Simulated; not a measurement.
Results of a calculation; reference values are marked as such.
All-electron atom: I4+ in [Kr] 4d9.5 5s2 5p1 5d0.5 (fractional occupations, a model configuration).

Level of theory: Dirac Kohn-Sham, PBE, spin-unpolarised, spherical densities, finite nucleus; open shells fill j = l - 1/2 first; Fermi nuclear charge, rms radius 4.75 fm (a radial shooting solver on a logarithmic mesh with Libxc functionals).

Energy parts (eV):
total: -193579.366
kinetic: 205184.883
electron-nucleus: -468000.464
Hartree: 74131.175
exchange-correlation: -4894.960

Orbitals (lengths in bohr, moments of r in powers of bohr; <r^-3> diverges for s and p1/2; r(max) is where P^2 peaks; r(90%) holds 90 % of the orbital's charge):
orbital  occ.  eigenvalue (eV)   r(max)  <r^-3>  r(90%)  small-component weight
1s1/2       2        -33010.72  0.01754       -  0.0490                3.81e-02
2s1/2       2        -5142.777  0.09925       -   0.181                8.15e-03
2p1/2       2        -4828.581  0.07613       -   0.162                8.18e-03
2p3/2       4        -4529.835  0.08092    5230   0.169                7.76e-03
3s1/2       2        -1079.249   0.2858       -   0.461                2.41e-03
3p1/2       2        -949.3228   0.2722       -   0.457                2.36e-03
3p3/2       4        -893.0785   0.2829    1006   0.473                2.24e-03
3d3/2       4        -664.1800   0.2299   161.0   0.450                2.12e-03
3d5/2       6        -652.3502   0.2330   148.9   0.455                2.09e-03
4s1/2       2        -230.8485   0.6799       -    1.06                6.95e-04
4p1/2       2        -185.3454   0.6974       -    1.12                6.34e-04
4p3/2       4        -174.2714   0.7214   198.6    1.16                5.99e-04
4d3/2       4        -100.7908   0.7689   24.67    1.36                4.63e-04
4d5/2     5.5         -99.0159   0.7772   22.62    1.38                4.54e-04
5s1/2       2         -59.6777    1.610       -    2.51                1.53e-04
5p1/2       1         -47.6567    1.772       -    2.80                1.25e-04
5p3/2       0         -45.9550    1.831   30.70    2.89                1.19e-04
5d3/2     0.5         -29.1803    2.328   3.040    3.77                7.65e-05
5d5/2       0         -28.9619    2.349   2.817    3.80                7.57e-05
4f5/2       0         -26.0115    1.154   1.327    2.95                1.45e-04
4f7/2       0         -25.9310    1.165   1.298    2.96                1.43e-04
6s1/2       0         -25.4458    3.463       -    4.97                5.18e-05

The highest occupied level is 5d3/2 at -29.180 eV. The configuration is held as typed, so some empty levels lie below it. The electron density at the nucleus is 2.491e+05 e/bohr^3.

The run behind this needed 0.18 s of wall time on one thread (processor not recorded).
